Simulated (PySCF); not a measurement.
La(CN)3 at several levels of theory

Computed with PySCF 2.14.0 (density fitting, no spin-orbit coupling) at the geometry relaxed with PBE0:

```xyz
7
La(CN)3 (singlet)
La    0.0000    0.0000   -0.3508
C     2.4227    0.0000    0.1869
N     3.5812    0.0000    0.3292
C    -1.2114    2.0982    0.1869
N    -1.7906    3.1014    0.3292
C    -1.2114   -2.0982    0.1869
N    -1.7906   -3.1014    0.3292
```

| level | basis | state | HOMO (eV) | gap (eV) | charge on La1 (e) | population of f-type functions on La1 (core shells left out) | dipole about the centre of mass (D) | largest force component (eV/Å) |
| --- | --- | --- | --- | --- | --- | --- | --- | --- |
| PBE0 | La def2-SVP with ECP46, C def2-SVP, N def2-SVP | singlet | -9.58 | 5.95 | 1.41 | 0.09 | 4.88 | 0.00 |
| M06-L | the same | singlet | -8.17 | 4.41 | 1.57 | 0.08 | 4.93 | 0.66 |

Charges are Mulliken's, which hang on the basis. The relaxation used the grid (50, 194), these runs (75, 302) or, all-electron (x2c bases, spin-free X2C Hamiltonian), (99, 590).

Question: What does revPBE with La def2-SVP with ECP46, C def2-SVP, N def2-SVP give here?

Answer: state singlet, HOMO (eV) -7.85, gap (eV) 3.66, charge on La1 (e) 1.25, population of f-type functions on La1 (core shells left out) 0.08, dipole about the centre of mass (D) 4.64, largest force component (eV/Å) 1.89. Time: 21 s on 2 threads of Intel(R) Xeon(R) Processor @ 2.50GHz (Skylake/Cascade Lake), with other jobs on the host, from an already converged density.

In the first row's basis the gap widens with exact exchange: 3.7 to 4.4 eV for revPBE, M06-L (none); 5.9 eV for PBE0 (a fixed share).
